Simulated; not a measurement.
`CC(O)(F)[SiH2]F` + `C[NH][GeH3]` → `C[N]([GeH3])[SiH2]F` + `CC(O)F`  (ligand exchange at the Si–C bond)

Gas-phase electronic energies from the program, PBE0-D4/def2-TZVP geometries. CBS: MP2 limit from def2 TZ/QZ plus the TZ coupled-cluster correction, frozen cores. DFT in def2-TZVPP. B3LYP here is the variant with VWN-RPA as its local correlation; programs differ in this. For Ge outer-core shells are correlated without core-valence functions, which leaves a few kJ/mol of doubt a bond. Scalar relativity is left out up to krypton. Each species was taken in one conformer, which may not be the lowest.

`CC(O)(F)[SiH2]F`:

Z-matrix (Å, degrees):
```
C
C 1 1.507
H 1 1.091 2 111.0
H 1 1.091 2 110.1 3 -120.8
H 1 1.096 2 109.6 3 119.3
O 2 1.378 1 113.0 3 -177.0
F 2 1.413 1 106.9 3 -57.3
Si 2 1.908 1 115.6 3 58.1
H 6 0.965 2 109.4 1 41.4
F 8 1.600 2 108.5 1 56.5
H 8 1.482 2 108.9 1 -60.7
H 8 1.478 2 110.1 1 175.9
```

`C[NH][GeH3]`:

Cartesian coordinates in Å:
```
C -1.319 -0.403 -0.259
N -0.361 0.228 0.628
Ge 1.363 0.443 0.028
H -2.328 -0.324 0.155
H -1.123 -1.465 -0.469
H -1.328 0.122 -1.219
H -0.404 -0.161 1.560
H 2.170 1.066 1.177
H 1.302 1.380 -1.189
H 2.028 -0.886 -0.412
```

`C[N]([GeH3])[SiH2]F`:

Z-matrix (Å, degrees):
```
C
N 1 1.459
H 1 1.094 2 110.5
H 1 1.096 2 111.1 3 -118.8
H 1 1.096 2 112.4 3 120.2
Ge 2 1.849 1 115.2 3 171.7
Si 2 1.698 1 120.4 3 -17.9
H 6 1.532 2 107.8 1 -179.4
H 6 1.540 2 107.6 1 -58.7
H 6 1.541 2 109.6 1 59.6
F 7 1.605 2 113.6 1 -78.9
H 7 1.483 2 109.1 1 38.1
H 7 1.480 2 108.8 1 163.0
```

`CC(O)F`:

Z-matrix (Å, degrees):
```
C
C 1 1.500
H 1 1.091 2 109.3
H 1 1.091 2 110.0 3 119.6
H 1 1.090 2 110.0 3 -120.1
O 2 1.377 1 109.2 3 -56.3
F 2 1.391 1 109.1 3 63.2
H 2 1.098 1 112.4 3 179.2
H 6 0.962 2 108.9 1 -174.9
```

```csv
level,ΔE (kJ/mol),difference from CCSD(T)/CBS
PBE-D4,-102.1,13.4
r2SCAN-D4,-109.5,6.0
PBE0-D4,-109.5,6.0
B3LYP-D4,-110.7,4.8
ωB97X-V,-110.3,5.2
ωB97M-V,-111.4,4.1
B2PLYP,-114.2,1.3
PBE,-100.7,14.8
r2SCAN,-109.1,6.4
PBE0,-108.2,7.3
B3LYP,-108.4,7.1
HF/def2-TZVPP,-122.9,-7.4
MP2/def2-TZVPP,-122.2,-6.7
SCS-MP2/def2-TZVPP,-121.0,-5.5
CCSD/def2-TZVPP,-118.3,-2.8
CCSD(T)/def2-TZVPP,-117.3,-1.8
HF/def2-QZVPP,-123.8,-8.3
MP2/def2-QZVPP,-121.5,-6.0
SCS-MP2/def2-QZVPP,-120.3,-4.8
HF/CBS(def2),-124.0,-8.5
MP2/CBS(def2),-120.4,-4.9
CCSD/CBS(def2),-116.6,-1.1
CCSD(T)/CBS,-115.5,0
```

Largest T1 diagnostic among the species: 0.012.

From PBE to PBE0 (25 % exact exchange), in def2-TZVPP and without D4, ΔE moves by −7.5 kJ/mol.

CCSD(T)/CBS has its own doubt, a few kJ/mol and more with outer-core shells, so smaller differences from it don't rank the levels.

Wall-clock times of runs on species here (9 to 13 atoms): PBE-D4/def2-TZVPP single point (4 runs), 2.6 to 11 s each on 2 to 4 threads, plus one NVIDIA H100 GPU for one of the runs; r2SCAN-D4/def2-TZVPP single point (4 runs), 4.9 to 16 s each on 2 to 4 threads, plus one NVIDIA H100 GPU for one of the runs; PBE0-D4/def2-TZVP relaxation (4 runs), 31 to 64 s each on 2 to 4 threads, plus one NVIDIA H100 GPU for one of the runs; PBE0-D4/def2-TZVP vibrational analysis (3 runs), 2 to 3.9 min each on 2 threads, plus one NVIDIA H100 GPU for one of the runs. They ran on Arm Neoverse V2 or Intel Xeon at 2.5 GHz (where recorded). Some hosts and some GPUs were shared with other jobs. The program was a development build.
